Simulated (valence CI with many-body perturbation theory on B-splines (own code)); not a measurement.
Level structure of Es68+

Computed by configuration interaction combined with many-body perturbation theory (CI+MBPT): three valence electrons over a frozen Dirac-Fock core [Ar] 3d10, a basis of 11 s, 11 p, 10 d, 8 f, 5 g, 2 h functions for each j, with the one-electron correlation potential Σ1 (screened to all orders), the two-electron term Σ2, the three-electron term Σ3, Breit, model QED; selected single and double excitations, second order for the rest, scaled by the run's own slope (own B-spline code, finite nucleus).

No measured spectrum was set against this ion. As an estimate, large intervals hold to a few tenths of a per cent, small ones and those within an open d or f shell to about a per cent.

Levels 1 to 45 of 176, with energies above the lowest level, (4s^2 4p1/2) J=1/2. "Leading %" is the weight of the configuration and term that name the level; weights of strongly mixed levels are sums over their largest components and can fall short. In the jj column 3d3/2^4 stands for four electrons in 3d with j = 3/2. Lifetimes count E1, E2, E3, M1 and M2 decay at the calculated energies, and are blank where another channel may lead or the interval is too uncertain; long ones can be off by a factor of two.

```tsv
No.	Configuration	Term	J	E (eV)	Leading %	g	Second component	Lifetime	Leading jj
1	4s2.4p	2P°	1/2	0.0	100	0.650			4s^2 4p1/2 (100 %)
2	4s.4p2	4P	1/2	169.8	49	2.053	32 % 4s.4p2 2S	11.2 ps	4s 4p1/2^2 (100 %)
3	4s2.4p	2P°	3/2	473.4	99	1.323		724 ps	4s^2 4p3/2 (99 %)
4	4s.4p2	4P	3/2	621.2	88	1.623	9 % 4s.4p2 2D	11.8 ps	4s 4p1/2 4p3/2 (100 %)
5	4s.4p2	2D	5/2	634.7	64	1.330	36 % 4s.4p2 4P	26.1 ps	4s 4p1/2 4p3/2 (99 %)
6	4s.4p2	2D	3/2	652.0	56	1.009	37 % 4s.4p2 2P	193 fs	4s 4p1/2 4p3/2 (95 %)
7	4s.4p2	2P	1/2	654.7	68	1.293	31 % 4s.4p2 4P	110 fs	4s 4p1/2 4p3/2 (100 %)
8	4s2.4d	2D	3/2	729.3	95	0.800		81.2 fs	4s^2 4d3/2 (95 %)
9	4s2.4d	2D	5/2	820.3	99	1.193		820 fs	4s^2 4d5/2 (99 %)
10	4p3	2P°	3/2	820.7	46	1.310	26 % 4p3 2D°	270 fs	4p1/2^2 4p3/2 (94 %)
11	4s.4p.4d	4F°	3/2	864.0	76	0.512	18 % 4s.4p.4d 2D°	2.53 ps	4s 4p1/2 4d3/2 (98 %)
12	4s.4p.4d	4F°	5/2	877.0	40	1.015	34 % 4s.4p.4d 2F°	10.1 ps	4s 4p1/2 4d3/2 (99 %)
13	4s.4p.4d	4D°	1/2	896.7	54	0.420	40 % 4s.4p.4d 2P°	87.1 fs	4s 4p1/2 4d3/2 (100 %)
14	4s.4p.4d	2P°	3/2	900.6	31	1.245	29 % 4s.4p.4d 4D°	72.3 fs	4s 4p1/2 4d3/2 (96 %)
15	4s.4p.4d	4P°	5/2	969.9	39	1.357	31 % 4s.4p.4d 4D°	847 fs	4s 4p1/2 4d5/2 (100 %)
16	4s.4p.4d	2F°	7/2	980.4	39	1.232	38 % 4s.4p.4d 4F°	1.00e+03 fs	4s 4p1/2 4d5/2 (98 %)
17	4s.4p.4d	2F°	5/2	989.2	51	1.032	23 % 4s.4p.4d 2D°	903 fs	4s 4p1/2 4d5/2 (99 %)
18	4s.4p.4d	2P°	3/2	991.6	39	1.115	33 % 4s.4p.4d 2D°	561 fs	4s 4p1/2 4d5/2 (97 %)
19	4p2.4d	2D	3/2	1058.6	43	0.782	33 % 4p2.4d 4F	3.19 ps	4p1/2^2 4d3/2 (99 %)
20	4s2.4f	2F°	5/2	1079.3	99	0.849		1.29 ps	4s^2 4f5/2 (99 %)
21	4s.4p2	4P	5/2	1101.9	64	1.444	36 % 4s.4p2 2D	435 fs	4s 4p3/2^2 (99 %)
22	4s2.4f	2F°	7/2	1109.3	98	1.136		1.93 ps	4s^2 4f7/2 (98 %)
23	4s.4p2	2S	1/2	1127.4	67	1.954	20 % 4s.4p2 4P	154 fs	4s 4p3/2^2 (100 %)
24	4s.4p2	2P	3/2	1132.0	58	1.191	31 % 4s.4p2 2D	74.9 fs	4s 4p3/2^2 (99 %)
25	4p2.4d	2D	5/2	1162.4	35	1.188	18 % 4p2.4d 4D	866 fs	4p1/2^2 4d5/2 (97 %)
26	4s.4p.4f	4G	5/2	1227.6	66	0.702	12 % 4s.4p.4f 4F	1.07 ps	4s 4p1/2 4f5/2 (99 %)
27	4s.4p.4f	4G	7/2	1238.4	39	0.993	27 % 4s.4p.4f 2G	1.19 ps	4s 4p1/2 4f5/2 (98 %)
28	4s.4p.4f	2D	5/2	1245.4	29	1.060	24 % 4s.4p.4f 2F	1.14 ps	4s 4p1/2 4f5/2 (98 %)
29	4s.4p.4f	4F	3/2	1246.1	48	0.647	40 % 4s.4p.4f 2D	936 fs	4s 4p1/2 4f5/2 (99 %)
30	4s.4p.4f	4D	7/2	1259.9	38	1.220	27 % 4s.4p.4f 4F	2.08 ps	4s 4p1/2 4f7/2 (99 %)
31	4s.4p.4f	2G	9/2	1271.1	40	1.180	33 % 4s.4p.4f 4G	2.26 ps	4s 4p1/2 4f7/2 (100 %)
32	4s.4p.4f	2G	7/2	1274.7	44	1.053	26 % 4s.4p.4f 2F	1.91 ps	4s 4p1/2 4f7/2 (99 %)
33	4s.4p.4f	2D	5/2	1277.0	42	1.063	30 % 4s.4p.4f 2F	1.48 ps	4s 4p1/2 4f7/2 (96 %)
34	4p3	4S°	3/2	1287.5	54	1.446	44 % 4p3 2D°	83.0 fs	4p1/2 4p3/2^2 (98 %)
35	4p3	2D°	5/2	1289.4	92	1.181		122 fs	4p1/2 4p3/2^2 (92 %)
36	4p3	2P°	1/2	1301.7	94	0.655	5 % 4s.4p.4d 2P°	104 fs	4p1/2 4p3/2^2 (94 %)
37	4s.4p.4d	4D°	3/2	1350.4	44	1.277	34 % 4s.4p.4d 4P°	108 fs	4s 4p3/2 4d3/2 (99 %)
38	4s.4p.4d	4P°	1/2	1350.7	83	2.219	15 % 4s.4p.4d 4D°	120 fs	4s 4p3/2 4d3/2 (99 %)
39	4s.4p.4d	4D°	5/2	1351.3	44	1.226	24 % 4s.4p.4d 4F°	92.6 fs	4s 4p3/2 4d3/2 (95 %)
40	4s.4p.4d	4F°	7/2	1357.2	43	1.215	42 % 4s.4p.4d 2F°	119 fs	4s 4p3/2 4d3/2 (97 %)
41	4s.4p.4d	2D°	3/2	1375.5	60	0.980	18 % 4s.4p.4d 4P°	58.3 fs	4s 4p3/2 4d3/2 (96 %)
42	4s.4p.4d	2F°	5/2	1382.6	64	0.953	16 % 4s.4p.4d 2D°	50.7 fs	4s 4p3/2 4d3/2 (96 %)
43	4s.4p.4d	2P°	1/2	1384.4	69	0.582	23 % 4s.4p.4d 4D°	50.4 fs	4s 4p3/2 4d3/2 (95 %)
44	4p2.4f	2F°	5/2	1419.8	41	0.845	30 % 4p2.4f 4G°	851 fs	4p1/2^2 4f5/2 (99 %)
45	4s.4p.4d	4F°	9/2	1427.7	100	1.323		1.54 ns	4s 4p3/2 4d5/2 (100 %)
```

The ionisation energy to 4s2 1S_0 of the next ion comes out as 5354 eV (NIST: 5350 ± 50 eV (theoretical)). All 176 levels together are meant to be complete up to 2094.1 eV.

Cost: the calculation behind this took 75 s on one thread of Arm Neoverse V2. The host was shared, so the time is rough.
